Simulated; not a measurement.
Consider the homolysis of the C–Sn bond: `O[SiH2][CH2][SnH3]` → `[CH2][SiH2]O`• + `[SnH3]`•.

Calculated with an electronic-structure code (gas phase, PBE0-D4/def2-TZVP geometries, no zero-point term in ΔE). CCSD(T)/CBS adds triple-zeta CCSD(T) − MP2 to the extrapolated MP2 energy (def2 sets, frozen cores). Functionals use def2-TZVPP. B3LYP here is the variant with VWN-RPA as its local correlation; programs differ in this. Open shells (•) are unrestricted, without spin–orbit coupling. def2 core potentials past Kr. For Sn outer-core shells are correlated without core-valence functions, which leaves a few kJ/mol of doubt a bond. One conformer a species, not always the lowest.

`O[SiH2][CH2][SnH3]`:

Cartesian coordinates in Å:
```
O 0.425 -1.653 -1.474
Si 0.677 -0.024 -1.415
C -0.546 0.821 -0.298
Sn -0.469 0.091 1.722
H 0.536 -2.144 -0.658
H 2.049 0.286 -0.918
H 0.549 0.429 -2.822
H -0.350 1.897 -0.262
H -1.564 0.676 -0.666
H 0.096 -1.529 1.709
H 0.616 1.032 2.644
H -2.018 0.118 2.436
```

`[CH2][SiH2]O`•:

Z-matrix (Å, degrees):
```
Si
O 1 1.650
C 1 1.840 2 112.2
H 1 1.490 2 111.6 3 -121.4
H 1 1.485 2 104.2 3 120.7
H 2 0.958 1 117.1 3 58.2
H 3 1.087 1 122.5 2 42.2
H 3 1.086 1 122.8 2 -140.4
```

`[SnH3]`•:

Cartesian coordinates in Å:
```
Sn 0.117 0.399 0.087
H -0.085 -0.463 1.555
H 1.331 -0.353 -0.862
H -1.363 0.417 -0.780
```

Task: What is ΔE at CCSD(T)/CBS? (An estimate is asked.)

Result: Computed: +314.7 kJ/mol.

Task: What do these levels give: PBE-D4, PBE0, B3LYP, SCS-MP2/def2-TZVPP, SCS-MP2/def2-QZVPP, HF/CBS(def2)? (Estimate.)

Result: Computed: PBE-D4 293.1, PBE0 281.9, B3LYP 263.4, SCS-MP2/def2-TZVPP 309.1, SCS-MP2/def2-QZVPP 317.6, HF/CBS(def2) 179.3 kJ/mol.

Largest T1 diagnostic among the species: 0.015.

In def2-TZVPP, CCSD(T) changes the Hartree–Fock value by +121.4 kJ/mol (the triples alone add +12.2 kJ/mol) and MP2 changes it by +139.9 kJ/mol; breaking electron pairs costs correlation energy, which Hartree–Fock lacks. The D4 term adds +17.6 kJ/mol with B3LYP and +9.6 kJ/mol with PBE0; it sums over pairs of atoms, weighted by their polarisabilities, and B3LYP, whose exchange is more repulsive, gets the larger term.

Wall times of runs on species here (4 to 12 atoms): PBE-D4/def2-TZVPP single point (3 runs), 1.1 to 2.4 s each on 2 to 4 threads; PBE0-D4/def2-TZVPP single point (3 runs), 1.1 to 3 s each on 2 to 4 threads; MP2/def2-QZVPP single point (2 runs), 12 to 19 s each on 2 to 4 threads; PBE0-D4/def2-TZVP vibrational analysis (2 runs), 16 to 63 s each on 2 threads; CCSD(T)/def2-TZVPP single point (3 runs), 8.5 s to 2.2 min each on 2 to 4 threads; CCSD(T)/def2-QZVPP single point, 88 s on 2 threads. The processor was Intel Xeon Platinum 8488C (where recorded). Some hosts were shared, and the program was a development build.
